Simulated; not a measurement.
Harmonic frequencies (cm⁻¹) at PBE0-D4/def2-TZVP from the program: 113, 178, 259, 419, 506, 619, 648, 677, 864, 1961, 2002, 3892.

Each molecule was computed in one conformer, which needn't be the lowest.

**Question.** Which molecule is it?
A. `[OH][SnH2][Br]`
B. `C[Se][SnH3]`
C. `[F][SnH2][F]`
D. `[CH3][Sn]([F])([F])[Br]`

**Answer.** A.

Wall-clock times of runs on species here: PBE0-D4/def2-TZVP vibrational analysis (4 runs), 9.5 s to 2.6 min each. They ran on 2 to 4 threads of Arm Neoverse V1 or Arm Neoverse V2 (where recorded). Some shared hosts; development build.
